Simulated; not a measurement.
Energy needed to pull apart CH₂AlNSe, singlet, into free ground-state atoms, from the structure below (displaced at random from a GFN2-xTB minimum); no zero-point or spin–orbit terms; open-shell atoms are treated unrestricted, in their ground-state multiplicity.

```
6
angstrom
C 0.3493 -0.1439 -0.9443
N 1.1621 0.3179 -0.0217
Al -0.2193 0.1714 1.1628
Se -1.5111 -0.5675 -0.6381
H 0.6781 -0.2870 -1.9431
H -0.3510 0.5858 2.4955
```

Basis: def2-TZVPP; cores frozen in the correlated methods. Filled d shells of the heavier atoms are correlated. The def2 sets are not built for correlating such inner shells, so the correlated values are less sure here.

```json
{"method": "PBE-D4", "atomization energy (eV)": "21.90"}
{"method": "r2SCAN-D4", "atomization energy (eV)": "21.20"}
{"method": "B97M-V", "atomization energy (eV)": "?"}
{"method": "PBE0-D4", "atomization energy (eV)": "21.13"}
{"method": "CAM-B3LYP-D4", "atomization energy (eV)": "?"}
{"method": "wB97M-V", "atomization energy (eV)": "21.05"}
{"method": "HF", "atomization energy (eV)": "13.23"}
{"method": "MP2", "atomization energy (eV)": "21.00"}
{"method": "CCSD", "atomization energy (eV)": "19.61"}
{"method": "CCSD(T)", "atomization energy (eV)": "20.25"}
```

(1) What does CAM-B3LYP-D4 give? (An estimate is asked for; the value comes from the calculation.)

(2) What does B97M-V give? (An estimate is asked for; the value comes from the calculation.)

The T1 diagnostic stays at or below 0.015.

## Answers

(1) By the calculation: 20.91 eV, which is about 0.66 eV more than CCSD(T)/def2-TZVPP.

(2) Computed: 21.25 eV, which is about 1.00 eV more than CCSD(T)/def2-TZVPP.

In triple zeta the MP2 and coupled-cluster atomization energies are still short of their basis limit by a few kcal/mol a bond, whereas those of the functionals are nearly converged, so these differences are not deviations from converged CCSD(T).

For scale, one of the runs: CCSD(T)/def2-TZVPP forces, 180 basis functions (an equivalent command: `dft run in.yaml --threads 4`). Hardware: 4 CPU threads, shared host. Wall time 2.7 min; peak host memory 3.1 GiB.
